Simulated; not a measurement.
One geometry of `CN(C)C#CC#CC#CC#CC#CC#CC#CC#N`, several levels of theory.

```yaml
crystal:
  periodic: [false, false, false]
  atoms:
    - {symbol: C, position_ang: [-7.419471, 1.256791, 1.190424]}
    - {symbol: N, position_ang: [-6.657330, 1.128936, -0.051212]}
    - {symbol: C, position_ang: [-7.395181, 1.287271, -1.303951]}
    - {symbol: C, position_ang: [-5.362836, 0.901044, -0.041399]}
    - {symbol: C, position_ang: [-4.129356, 0.683079, -0.032038]}
    - {symbol: C, position_ang: [-2.813908, 0.455019, -0.022018]}
    - {symbol: C, position_ang: [-1.570510, 0.240356, -0.012494]}
    - {symbol: C, position_ang: [-0.262185, 0.015829, -0.002512]}
    - {symbol: C, position_ang: [0.984894, -0.196235, 0.007066]}
    - {symbol: C, position_ang: [2.291536, -0.416983, 0.017122]}
    - {symbol: C, position_ang: [3.539515, -0.626185, 0.026761]}
    - {symbol: C, position_ang: [4.847128, -0.843360, 0.036900]}
    - {symbol: C, position_ang: [6.094231, -1.049156, 0.046614]}
    - {symbol: C, position_ang: [7.405249, -1.264286, 0.056813]}
    - {symbol: C, position_ang: [8.648663, -1.467881, 0.066522]}
    - {symbol: C, position_ang: [9.967084, -1.682878, 0.076846]}
    - {symbol: C, position_ang: [11.201561, -1.883887, 0.086524]}
    - {symbol: C, position_ang: [12.542317, -2.101668, 0.097045]}
    - {symbol: N, position_ang: [13.711906, -2.291370, 0.106206]}
    - {symbol: H, position_ang: [-7.879122, 2.266423, 1.261194]}
    - {symbol: H, position_ang: [-6.747809, 1.105898, 2.054105]}
    - {symbol: H, position_ang: [-8.230607, 0.497836, 1.225325]}
    - {symbol: H, position_ang: [-8.205235, 0.529674, -1.373167]}
    - {symbol: H, position_ang: [-7.853569, 2.298338, -1.358906]}
    - {symbol: H, position_ang: [-6.706957, 1.157398, -2.157763]}
basis:
  gaussian: {orbitals: def2-TZVP, fitting: {mean_field: def2-universal-jkfit}, initial_orbitals: start.molden}
hamiltonian: {xc: hse06, dispersion: d4}
scf: {omitted_lower_state_checks: [starts]}
output: {orbitals: {seedname: orbitals}}
```

The file start.molden holds the orbitals of an earlier run on this structure, at another level or in another basis.

```sh
$ dft run in.yaml --threads 8 --pin off --events-out ev --progress --plain --max-ram 19148MiB
```

It prints (some lines left out):

```
Functional definition: HSE06
1537 factors; integrals over basis functions are off by at most 4.3e-1 eV
1537 factors; integrals over basis functions are off by at most 1.9e-7 eV
mean field evaluation 1: about -20675.2985 eV, gradient 6.4e-1 eV
mean field evaluation 2: about -20675.3035 eV, gradient 1.0e-2 eV
mean field evaluation 4: about -20675.3044 eV, gradient 6.1e-5 eV
mean field -20675.30437814 eV, -759.8034216718 hartree, gradient 1.9e-5 eV, S^2 0.000000; 0 other end points of the search recorded, 0 dependent functions left out
reference -20675.30446535 eV, -759.8034248770 hartree; 61, 61 occupied and 564, 564 virtual orbitals, 1537 factors
Total energy: -20675.80744567 eV, -759.8219090629 hartree
Checks for a lower state left out: starts
```

It took 21 s on 8 threads of Arm Neoverse V1 on a shared host, peak host memory 4 GiB.

The first input with `gaussian: {orbitals: def2-SVP, initial_orbitals: start.molden}`, `hamiltonian: {xc: pbe, dispersion: d4}` (abridged; 3 s):

```
Functional definition: PBE
mean field -20654.97194390 eV, -759.0562184954 hartree, gradient 1.2e-5 eV, S^2 0.000000
Total energy: -20655.60792735 eV, -759.0795904561 hartree
Checks for a lower state left out: starts
```

The first input with `hamiltonian: {xc: pbe, dispersion: d4}`, `output: {forces: true, orbitals: {seedname: orbitals}}` (abridged; 8.5 s):

```
Functional definition: PBE
mean field -20677.05431565 eV, -759.8677306894 hartree, gradient 1.9e-5 eV, S^2 0.000000
Total energy: -20677.69032788 eV, -759.8911037076 hartree
Atom 0 force    -0.145631     0.024296     0.292898 eV/Å
Atom 1 force     0.318345    -0.062461     0.002448 eV/Å
Atom 2 force    -0.139921     0.031482    -0.291650 eV/Å
Atom 3 force     0.573492    -0.096869     0.004493 eV/Å
Atom 4 force    -0.388427     0.070985    -0.002964 eV/Å
Atom 5 force     0.331806    -0.057464     0.002657 eV/Å
Atom 6 force    -0.304602     0.051370    -0.002531 eV/Å
Atom 7 force     0.297954    -0.047468     0.002448 eV/Å
Atom 8 force    -0.281353     0.047055    -0.002187 eV/Å
Atom 9 force     0.273951    -0.044329     0.002137 eV/Å
Atom 10 force    -0.271723     0.046618    -0.002072 eV/Å
Atom 11 force     0.279149    -0.044895     0.002247 eV/Å
Atom 12 force    -0.282341     0.046987    -0.002308 eV/Å
Atom 13 force     0.293189    -0.048367     0.002365 eV/Å
Atom 14 force    -0.319934     0.053022    -0.002474 eV/Å
Atom 15 force     0.356880    -0.058055     0.002797 eV/Å
Atom 16 force    -0.473580     0.077195    -0.003689 eV/Å
Atom 17 force     0.282061    -0.045198     0.002139 eV/Å
Atom 18 force    -0.765505     0.123669    -0.005967 eV/Å
Atom 19 force     0.134360    -0.263244    -0.040899 eV/Å
Atom 20 force    -0.174784     0.040051    -0.264429 eV/Å
Atom 21 force     0.227045     0.193437    -0.032612 eV/Å
Atom 22 force     0.223978     0.190243     0.041740 eV/Å
Atom 23 force     0.132249    -0.261157     0.036807 eV/Å
Atom 24 force    -0.176659     0.033095     0.258606 eV/Å
Dipole moment:    -4.046770     0.690744    -0.031115 e Å
Checks for a lower state left out: starts
```

First input, but with `hamiltonian: {xc: pbe0, dispersion: d4}` (abridged; 17 s):

```
Functional definition: PBE0
mean field -20676.22798755 eV, -759.8373636916 hartree, gradient 2.0e-5 eV, S^2 0.000000
Total energy: -20676.76870837 eV, -759.8572348152 hartree
Checks for a lower state left out: starts
```

As the first input, with `gaussian: {orbitals: 6-31G}`, `hamiltonian: {xc: hf}` (abridged; 11 s):

```
Functional definition: HF
mean field evaluation 16: about -20555.4626 eV, gradient 2.0e-5 eV
a density is far from that of the atoms, so the factors are made again for it
mean field -20555.46422407 eV, -755.3993772403 hartree, gradient 2.4e-5 eV, S^2 0.000000
Total energy: -20555.46422407 eV, -755.3993772403 hartree
Checks for a lower state left out: starts
```

Geometry: PBE-D4/def2-SVP.

HSE06 is defined as in plane-wave codes, on full-range PBE exchange. Single mean-field runs in def2-TZVP are fitted with def2-universal-jkfit. The restricted singlet is unstable towards broken spin symmetry in Hartree–Fock (as tested in another run); at HF/6-31G this wasn't settled.
